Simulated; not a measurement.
One reagent, a row of partners

Four-centre ligand exchange: H₂ meets different compounds of Si. Each row is one chosen step, not always the lowest open to these reactants.

Gas-phase electronic energies, without zero-point energy, by CCSD(T) at an estimated basis limit (MP2 extrapolated from triple and quadruple zeta, plus CCSD(T) − MP2 in triple zeta); the program, def2-TZVPP and QZVPP, frozen cores, on PBE0-D4/def2-TZVP structures. Extrapolation: Hartree–Fock as exp(−7.88 √X), correlation as X^−2.97. All energies, in kJ/mol, count from the separated reactants, without counterpoise correction; the start and end structures are the complexes reached by relaxing down from the saddle, and deeper ones may exist. Brackets give SMILES, or, where every atom is bracketed, only which atoms are joined. Steps whose reference was doubtful or whose search ended elsewhere are left out.

| reactants | products | broken | formed | start structure | saddle | end structure |
| --- | --- | --- | --- | --- | --- | --- |
| SiH₂SF₂ ([F][SiH]([F])[SH]) + H₂ | SiH₂F₂ ([F][SiH2][F]) + H₂S | H–H, S–Si | H–S, H–Si | -3.3 | ? | 33.0 |
| Si₂H₆O ([OH][SiH2][SiH3]) + H₂ | Si₂H₆ ([SiH3][SiH3]) + H₂O | H–H, O–Si | H–O, H–Si | -3.2 | 221.4 | 46.0 |
| SiHOF₃ ([OH][Si]([F])([F])[F]) + H₂ | SiHF₃ ([F][SiH]([F])[F]) + H₂O | H–H, O–Si | H–O, H–Si | -2.2 | 235.9 | 72.3 |
| SiHClF₂ ([F][SiH]([F])[Cl]) + H₂ | SiH₂F₂ ([F][SiH2][F]) + HCl | Cl–Si, H–H | Cl–H, H–Si | -1.5 | 235.1 | 75.8 |
| SiNH₄Br ([NH2][SiH2][Br]) + H₂ | SiNH₅ ([NH2][SiH3]) + HBr | Br–Si, H–H | Br–H, H–Si | -2.4 | 205.8 | 87.5 |
| CH₅ClOSi ([CH3][O][SiH2][Cl]) + H₂ | CH₆OSi ([CH3][O][SiH3]) + HCl | Cl–Si, H–H | Cl–H, H–Si | -3.2 | 218.2 | 89.1 |

Problem. What is the height of the saddle for SiH₂SF₂ ([F][SiH]([F])[SH]) + H₂? (An estimate is asked for; the value comes from the calculation.)

Solution. By the calculation: 235.1 kJ/mol relative to the separated reactants, between the members at 235.1 and 235.9; above its start structure the barrier is 235.1 − (-3.3) ≈ 238.4 kJ/mol.

T1 diagnostic: at most 0.014. The filled d shells of Br are correlated in sets not built for that, so values that involve them are less sure.

For scale, one of the runs: CCSD(T)/def2-TZVPP, 244 basis functions, launched by `dft run in.yaml --threads 4 --pin off --events-out ev --progress --plain --max-ram 9574MiB`. Hardware: 4 CPU threads of an AMD EPYC 7R43, shared host. Wall time 2.2 min; peak host memory 4.7 GiB.
